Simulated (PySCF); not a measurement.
## Two-component Hartree-Fock for Db⁵⁹⁺ (dubnium, charge +59)

Start: [Kr] 4d10. Calculated with PySCF 2.14 in an uncontracted even-tempered set (16 s from 10 bohr⁻², ratio 2.8; 14 p from 13 bohr⁻², ratio 2.8; 9 d from 13 bohr⁻², ratio 2.8; 3 f from 57 bohr⁻², ratio 3): generalised Hartree-Fock with the X2C-1e Hamiltonian and a Gaussian nucleus; one run each with spin-orbit coupling (SO) switched off, then screened by Boettger's factors.

```csv
spinor shell,electrons,"ε, spin-free (eV)","ε, screened SO (eV)",weight of nominal j (screened SO),"rms radius, screened SO (bohr)"
1s1/2,2,-165123.7,-164933.0,1.000,0.0123
2s1/2,2,-35353.0,-35292.7,1.000,0.0500
2p1/2,2,-28532.9,-34282.4,1.000,0.0413
2p3/2,4,-28532.9,-26731.7,1.000,0.0527
3s1/2,2,-11704.2,-11684.9,1.000,0.128
3p1/2,2,-9830.7,-11225.5,1.000,0.120
3p3/2,4,-9830.7,-9373.8,1.000,0.142
3d3/2,4,-8496.6,-8697.8,1.000,0.122
3d5/2,6,-8496.6,-8353.7,1.000,0.127
4s1/2,2,-5222.0,-5215.6,1.000,0.263
4p1/2,2,-4544.6,-5004.6,1.000,0.260
4p3/2,4,-4544.6,-4390.9,1.000,0.300
4d3/2,4,-4022.0,-4088.4,1.000,0.281
4d5/2,6,-4022.0,-3974.7,1.000,0.291
```

```csv
quantity,spin-free,screened SO
E (hartree),-36791.17312,-37013.25816
M_J,0,0
⟨J²⟩,0.000,0.000
⟨L²⟩,0.000,0.456
⟨S²⟩,0.000,0.456
```

Breit and QED terms are absent; they matter most for the inner s and p1/2 levels.

Densities and radii are taken from the X2C orbitals without a picture-change correction, which distorts them close to the nucleus.

Without spin-orbit coupling the j labels of p, d and f shells carry no meaning; the spin-free column gives the mean over the occupied spinors of each nl shell.
